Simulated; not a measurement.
# Nudged elastic band run: FGe2H7S

Input file:

```yaml
crystal:
  periodic: [false, false, false]
  atoms:
    - { symbol: Ge, position_ang: [-0.284987, 0.378498, -0.319844] }
    - { symbol: F, position_ang: [0.597641, -0.024737, 1.134752] }
    - { symbol: H, position_ang: [0.744094, 1.041409, -1.239721] }
    - { symbol: H, position_ang: [-1.340182, 1.395153, 0.12504] }
    - { symbol: Ge, position_ang: [-1.23581, -1.700511, -1.2162] }
    - { symbol: H, position_ang: [-2.053749, -2.405207, -0.13229] }
    - { symbol: H, position_ang: [-2.165697, -1.308842, -2.375477] }
    - { symbol: H, position_ang: [-0.129937, -2.61452, -1.742929] }
    - { symbol: S, position_ang: [1.260872, -3.450631, 1.741674] }
    - { symbol: H, position_ang: [0.302774, -3.614853, 2.657118] }
    - { symbol: H, position_ang: [1.270581, -2.119457, 1.843777] }
basis:
  gaussian: { orbitals: def2-SVP }
hamiltonian:
  xc: hf
neb:
  order_check: false
  images: 7
  f_tol: 0.05
  max_iterations: 60
  initial_path: linear
  final_atoms:
    - { symbol: Ge, position_ang: [0.52032699, -0.40947725, -0.31581788] }
    - { symbol: F, position_ang: [-1.4422827, -1.14486148, 2.49013339] }
    - { symbol: H, position_ang: [1.54538562, -0.07878804, -1.40733795] }
    - { symbol: H, position_ang: [0.04458899, 0.88644716, 0.33986361] }
    - { symbol: Ge, position_ang: [-1.31076604, -1.8065177, -1.18022958] }
    - { symbol: H, position_ang: [-1.94316933, -2.61307105, -0.04724925] }
    - { symbol: H, position_ang: [-2.36154921, -0.91180555, -1.8476706] }
    - { symbol: H, position_ang: [-0.73370988, -2.76693463, -2.23069689] }
    - { symbol: S, position_ang: [1.60215572, -1.48633325, 1.3704473] }
    - { symbol: H, position_ang: [1.61226156, -2.70427852, 0.82114161] }
    - { symbol: H, position_ang: [-0.56764172, -1.38807769, 2.48331625] }
```

Run as:

```bash
$ dft run input.yaml --threads 4 --pin off --max-ram 5120MiB --backend cpu --events-out ev --progress --plain --runs-dir out
```

Output, in part (warnings, iteration lines, the closing report on the highest movable image, with atoms numbered from 0):

```
NEB end point (image 0): max|allowed force component| = 2.193e-2 eV/Å (the criterion of neb.relax_end_points is 1.000e-2)
NEB end point (image 8): max|allowed force component| = 2.050e-2 eV/Å (the criterion of neb.relax_end_points is 1.000e-2)
NEB iter   1: max|band force component| = 4.497e1 eV/Å  barrier→ = 11.9860 eV  barrier← = 11.8178 eV  Δτ_max = 0.2000 Å  (302 SCF iters)
NEB iter   2: max|band force component| = 1.003e1 eV/Å  barrier→ = 3.7764 eV  barrier← = 3.6082 eV  Δτ_max = 0.2000 Å  (259 SCF iters)
NEB iter   3: max|band force component| = 5.478e0 eV/Å  barrier→ = 2.7380 eV  barrier← = 2.5698 eV  Δτ_max = 0.2000 Å  (238 SCF iters)
NEB iter   4: max|band force component| = 2.607e0 eV/Å  barrier→ = 2.2919 eV  barrier← = 2.1237 eV  Δτ_max = 0.2000 Å  (230 SCF iters)
NEB iter   5: max|band force component| = 1.580e0 eV/Å  barrier→ = 2.2140 eV  barrier← = 2.0459 eV  Δτ_max = 0.1998 Å  (228 SCF iters)
NEB iter   6: max|band force component| = 8.446e-1 eV/Å  barrier→ = 2.0815 eV  barrier← = 1.9133 eV  Δτ_max = 0.1988 Å  (223 SCF iters)
NEB iter   7: max|band force component| = 6.565e-1 eV/Å  barrier→ = 2.1167 eV  barrier← = 1.9485 eV  CI = image 5  Δτ_max = 0.1745 Å  (229 SCF iters)
NEB iter   8: max|band force component| = 4.515e-1 eV/Å  barrier→ = 2.1843 eV  barrier← = 2.0161 eV  CI = image 5  Δτ_max = 0.0884 Å  (227 SCF iters)
NEB iter   9: max|band force component| = 2.807e-1 eV/Å  barrier→ = 2.1775 eV  barrier← = 2.0093 eV  CI = image 5  Δτ_max = 0.0839 Å  (230 SCF iters)
NEB iter  10: max|band force component| = 2.930e-1 eV/Å  barrier→ = 2.1705 eV  barrier← = 2.0023 eV  CI = image 5  Δτ_max = 0.0417 Å  (231 SCF iters)
NEB iter  11: max|band force component| = 3.044e-1 eV/Å  barrier→ = 2.1614 eV  barrier← = 1.9932 eV  CI = image 5  Δτ_max = 0.0417 Å  (221 SCF iters)
NEB iter  12: max|band force component| = 2.306e-1 eV/Å  barrier→ = 2.1495 eV  barrier← = 1.9813 eV  CI = image 5  Δτ_max = 0.0416 Å  (221 SCF iters)
NEB iter  13: max|band force component| = 2.033e-1 eV/Å  barrier→ = 2.1368 eV  barrier← = 1.9686 eV  CI = image 5  Δτ_max = 0.0833 Å  (224 SCF iters)
NEB iter  14: max|band force component| = 1.288e0 eV/Å  barrier→ = 2.1139 eV  barrier← = 1.9457 eV  CI = image 5  Δτ_max = 0.0417 Å  (228 SCF iters)
NEB iter  15: max|band force component| = 1.420e-1 eV/Å  barrier→ = 2.1033 eV  barrier← = 1.9351 eV  CI = image 5  Δτ_max = 0.0834 Å  (220 SCF iters)
NEB iter  16: max|band force component| = 1.227e-1 eV/Å  barrier→ = 2.0855 eV  barrier← = 1.9173 eV  CI = image 5  Δτ_max = 0.0833 Å  (228 SCF iters)
NEB iter  17: max|band force component| = 1.201e-1 eV/Å  barrier→ = 2.0715 eV  barrier← = 1.9033 eV  CI = image 5  Δτ_max = 0.0832 Å  (228 SCF iters)
NEB iter  18: max|band force component| = 9.914e-2 eV/Å  barrier→ = 2.0583 eV  barrier← = 1.8901 eV  CI = image 5  Δτ_max = 0.0832 Å  (210 SCF iters)
NEB iter  19: max|band force component| = 1.118e-1 eV/Å  barrier→ = 2.0480 eV  barrier← = 1.8798 eV  CI = image 5  Δτ_max = 0.0416 Å  (220 SCF iters)
NEB iter  20: max|band force component| = 8.142e-2 eV/Å  barrier→ = 2.0435 eV  barrier← = 1.8754 eV  CI = image 5  Δτ_max = 0.0416 Å  (211 SCF iters)
NEB iter  21: max|band force component| = 8.022e-2 eV/Å  barrier→ = 2.0399 eV  barrier← = 1.8717 eV  CI = image 5  Δτ_max = 0.0416 Å  (215 SCF iters)
NEB iter  22: max|band force component| = 8.376e-2 eV/Å  barrier→ = 2.0371 eV  barrier← = 1.8689 eV  CI = image 5  Δτ_max = 0.0416 Å  (213 SCF iters)
NEB iter  23: max|band force component| = 8.844e-2 eV/Å  barrier→ = 2.0352 eV  barrier← = 1.8670 eV  CI = image 5  Δτ_max = 0.0416 Å  (212 SCF iters)
NEB iter  24: max|band force component| = 8.953e-2 eV/Å  barrier→ = 2.0342 eV  barrier← = 1.8660 eV  CI = image 5  Δτ_max = 0.0832 Å  (209 SCF iters)
NEB iter  25: max|band force component| = 1.379e-1 eV/Å  barrier→ = 2.0365 eV  barrier← = 1.8683 eV  CI = image 5  Δτ_max = 0.0416 Å  (219 SCF iters)
NEB iter  26: max|band force component| = 8.712e-2 eV/Å  barrier→ = 2.0342 eV  barrier← = 1.8660 eV  CI = image 5  Δτ_max = 0.0416 Å  (219 SCF iters)
NEB iter  27: max|band force component| = 6.658e-2 eV/Å  barrier→ = 2.0338 eV  barrier← = 1.8656 eV  CI = image 5  Δτ_max = 0.0416 Å  (195 SCF iters)
NEB iter  28: max|band force component| = 5.362e-2 eV/Å  barrier→ = 2.0336 eV  barrier← = 1.8654 eV  CI = image 5  Δτ_max = 0.0831 Å  (194 SCF iters)
NEB iter  29: max|band force component| = 3.453e-2 eV/Å  barrier→ = 2.0335 eV  barrier← = 1.8654 eV  CI = image 5  Δτ_max = 0.0000 Å  (403 SCF iters)
Total energy: -126560.17447841 eV, -4651.0006265142 hartree
Atom 0 at    -0.113679    -0.213512    -0.166757 Å, force     0.000947     0.006891     0.003554 eV/Å
Atom 1 at     0.027373     0.061981     1.877315 Å, force    -0.019581     0.014059    -0.003511 eV/Å
Atom 2 at     1.213203     0.278649    -0.722352 Å, force     0.000386    -0.001070     0.000649 eV/Å
Atom 3 at    -1.072704     0.985380    -0.054039 Å, force     0.002979    -0.001558    -0.001398 eV/Å
Atom 4 at    -1.261000    -2.140665    -1.158277 Å, force    -0.000661    -0.002874     0.003402 eV/Å
Atom 5 at    -1.968349    -2.901936    -0.035306 Å, force     0.002519     0.001691    -0.000656 eV/Å
Atom 6 at    -2.306304    -1.623346    -2.159035 Å, force    -0.001494    -0.000422     0.000399 eV/Å
Atom 7 at    -0.235729    -3.024454    -1.863111 Å, force    -0.000200     0.001386    -0.001157 eV/Å
Atom 8 at     1.477514    -2.108117     1.210444 Å, force    -0.005749     0.000300     0.003820 eV/Å
Atom 9 at     0.547016    -3.009879     1.543181 Å, force     0.002730    -0.002039    -0.000515 eV/Å
Atom 10 at     0.658259    -0.727800     2.003837 Å, force     0.018125    -0.016362    -0.004587 eV/Å
Dipole moment:    -0.521037     0.174276    -0.413184 e Å
```

The forces met the threshold. Neighbouring images differ by up to 1.6 eV, so the band resolves the path poorly. Another band between the same ends (7 images) ends at a top of the same energy, where a vibrational analysis finds 1 clearly imaginary mode. The orbitals stay closed-shell, which can raise the energy where a bond breaks towards radicals; this wasn't checked here.

Final band (atoms are numbered from 1 in the order of the input):

| image | path coordinate (Å) | energy (eV) | Ge1–F2 (Å) | S9–H11 (Å) | Ge1–S9 (Å) |
| --- | --- | --- | --- | --- | --- |
| 0 | 0.00 | 0.00 | 1.75 | 1.34 | 4.62 |
| 1 | 0.79 | 0.01 | 1.75 | 1.33 | 4.44 |
| 2 | 1.58 | 0.01 | 1.75 | 1.33 | 4.17 |
| 3 | 2.37 | 0.04 | 1.75 | 1.33 | 3.79 |
| 4 | 3.17 | 0.46 | 1.78 | 1.35 | 3.24 |
| 5 | 3.96 | 2.03 | 2.07 | 1.79 | 2.83 |
| 6 | 5.54 | 0.39 | 3.20 | 2.21 | 2.30 |
| 7 | 7.12 | 0.20 | 3.70 | 2.42 | 2.28 |
| 8 | 8.70 | 0.17 | 3.50 | 2.44 | 2.27 |

The run took 3.4 min on 4 threads of Intel(R) Xeon(R) 6975P-C (Granite Rapids) (shared host), peak memory 0.41 GiB.
